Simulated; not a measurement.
A set of 12 reactions (group exchange), with CCSD(T)/CBS values in kJ/mol:

| reaction | ΔE |
| --- | --- |
| `C[O][Sn][O]C` + `C[O][GaH2]` → `C[O][GaH][CH3]` + `C[O][Sn][OH]` | -104.0 |
| `CC(=O)[SeH]` + `N=C=CF` → `N=C=C(F)[SeH]` + `CC=O` | 34.6 |
| `O=CB(F)[SiH3]` + `BO` → `OB[SiH3]` + `O=CBF` | 2.1 |
| `C#[C][AlH][CH3]` + `C#CSCN` → `C#[C][Al]([CH3])[C]#C` + `NCS` | -79.3 |
| `[OH][GaH][SeH]` + `[NH2][AlH2]` → `[NH2][AlH][SeH]` + `[OH][GaH2]` | -13.6 |
| `NC(N)([SiH3])S` + `C/C=N/C` → `C/N=C(\C)[SiH3]` + `NC(N)S` | 3.3 |
| `C[O][GeH]([F])[C]#N` + `CC(C)S` → `C[O][GeH]([F])[SH]` + `CC(C)C#N` | -82.0 |
| `C[SiH2][AlH][O][SiH3]` + `BCOC` → `BC([SiH3])OC` + `C[SiH2][AlH][OH]` | 112.2 |
| `Cc1ccc(C)nc1` + `[SiH3]P` → `C[SiH2]P` + `Cc1ccccn1` | -32.9 |
| `[CH3][GeH]([Cl])[CH]=O` + `O=CO` → `[CH3][GeH]([OH])[Cl]` + `O=CC=O` | -20.6 |
| `O=[CH][GaH][F]` + `[GaH3]` → `[F][GaH][GaH2]` + `C=O` | -71.2 |
| `CC#CC[SiH3]` + `[SiH3][TeH]` → `[SiH3][SiH2][TeH]` + `CC#CC` | -11.9 |

Computed with an electronic-structure code on PBE0-D4/def2-TZVP structures; ΔE is electronic, products minus reactants. CCSD(T)/CBS is the MP2 limit (def2-TZVPP, def2-QZVPP) plus CCSD(T) − MP2 in def2-TZVPP, frozen cores. This one scheme is used for every species. Double bonds are as drawn, so ΔE can hold a change between cis and trans. DFT in def2-TZVPP. B3LYP here is the variant with VWN-RPA as its local correlation; programs differ in this. Elements past krypton have def2 core potentials. For Ga, Ge, Se, Sn, Te outer-core shells are correlated without core-valence functions, which leaves a few kJ/mol of doubt a bond. Scalar relativity is left out up to krypton. Each species was taken in one conformer, which may not be the lowest.

(1) Give the mean, mean absolute and largest difference (level minus CCSD(T)/CBS, kJ/mol) for: r2SCAN-D4, B3LYP-D4, ωB97X-V, ωB97M-V, PBE, r2SCAN, PBE0, HF/def2-TZVPP, MP2/def2-TZVPP, SCS-MP2/def2-TZVPP, SCS-MP2/def2-QZVPP, HF/CBS(def2), MP2/CBS(def2), CCSD/CBS(def2). (An estimate is asked.)

The largest T1 diagnostic in the set is 0.017, for `C[O][Sn][OH]` (customary mark 0.02).

CCSD(T)/CBS is a level of theory with its own doubt, and the functionals carry their triple-zeta basis error, so these figures describe this set and don't rank the functionals.

Answers

(1) The program gave:
```
             level  mean  mean absolute  largest
         r2SCAN-D4   2.4            6.5     16.6
          B3LYP-D4   4.0            5.4     14.1
           ωB97X-V   2.5            4.1     10.7
           ωB97M-V   1.7            3.8      8.7
               PBE   1.6            9.5    -25.7
            r2SCAN   2.2            6.3     16.2
              PBE0   0.6            6.2     16.6
     HF/def2-TZVPP   4.5            9.9     52.7
    MP2/def2-TZVPP   1.8            3.0      7.5
SCS-MP2/def2-TZVPP   2.9            4.5     12.3
SCS-MP2/def2-QZVPP   2.1            3.8     12.5
      HF/CBS(def2)   4.6           10.6     55.1
     MP2/CBS(def2)   0.3            2.3     -7.3
    CCSD/CBS(def2)  -0.3            2.0      8.7
```

Wall-clock times of runs on species here (4 to 17 atoms): PBE0-D4/def2-TZVPP single point (48 runs), 0.35 to 7 s each on 2 to 4 threads, plus one NVIDIA H100 GPU for 2 of the runs; r2SCAN-D4/def2-TZVPP single point (48 runs), 0.75 to 8.1 s each on 2 to 4 threads, plus one NVIDIA H100 GPU for 2 of the runs; B97M-V/def2-TZVPP single point (41 runs), 1.1 to 18 s each on 2 to 4 threads, plus one NVIDIA H100 GPU for 2 of the runs; MP2/def2-QZVPP single point (37 runs), 5.5 to 46 s each on 2 to 4 threads, plus one NVIDIA H100 GPU for 3 of the runs; CCSD(T)/def2-QZVPP single point (10 runs), 4.3 s to 8 min each on 2 to 4 threads, plus one NVIDIA H100 GPU for 4 of the runs; PBE0-D4/def2-TZVP vibrational analysis (40 runs), 4 s to 3.7 min each on 2 to 4 threads, plus one NVIDIA H100 GPU for one of the runs. They ran on various AMD EPYC, Arm Neoverse and Intel Xeon processors (where recorded). Some hosts and some GPUs were shared, so the times are rough. The program was a development build.
